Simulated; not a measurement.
PBE against PBE0 for [TiCl4]+, multiplicity 2. Each level is taken at its own relaxed geometries (where no basis is named, def2-TZVP; DFT functionals carry a dispersion term only where D3 is named).

The structure compared is the lowest at PBE0 among those that both levels reach and that pass the checks made (modes over 15 cm⁻¹, clear bonding, no singlet with degenerate open orbitals and, where defined, T1 under 0.022 for singlets or 0.03 for open shells and <S²> within 0.1 of the pure value). Its geometry at PBE0:

```xyz
5

Ti     0.0344    -0.2260    -0.1180
Cl     1.7646    -0.6838    -1.2356
Cl     0.3862     0.8548     1.8184
Cl    -0.7974     1.8383    -0.4154
Cl    -1.3878    -1.7832    -0.0493
```
Charge +1, spin multiplicity 2.

At PBE another end (same bonds; that end against this one: Cl–Ti 2.19 against 2.14/2.25 Å; sorted bond angles differing by up to 28°, perhaps another electronic state; D2d) lies 0.3 kcal/mol lower; it is left out because the other level gives no like end that passes the checks.

| quantity | PBE | PBE0 | PBE − PBE0 |
|---|---|---|---|
| shortest Cl–Ti bond (Å) | 2.137 | 2.110 | +0.027 |
| longest Cl–Ti bond (Å) | 2.252 | 2.245 | +0.007 |
| highest mode (cm⁻¹) | 525 | 574 | -50 |
| harmonic zero-point energy (kcal/mol) | 3.11 | 3.41 | -0.30 |

The ab initio and DFT runs are unrestricted. Only some starts were tried; other isomers or loose complexes may lie lower. Modes are matched by rank, not by symmetry. 

PBE0 is itself an approximate functional, so these are differences between two approximations. Differences are taken before rounding.
Like structures have the same bonds, angles within 12° and torsions within 30°; open shells and d-metal species must also agree within 0.045 Å and 12 % in the top mode, and such a diatomic may not be both longer by over 0.015 Å and stiffer by over 3 % at one level, to screen out the grossest mismatches of electronic state.
The multiplicity was held at 2; other spin states were not compared, and one may lie lower.
Bonds are judged by distance (1.2 times the sum of covalent radii, 1.32 for bridging hydrogen, 1.5 where pieces are held stiffly; atoms across a flat four-ring of two O, N, S or halogen bridges, and doubly bridged s-block atoms, are not joined).
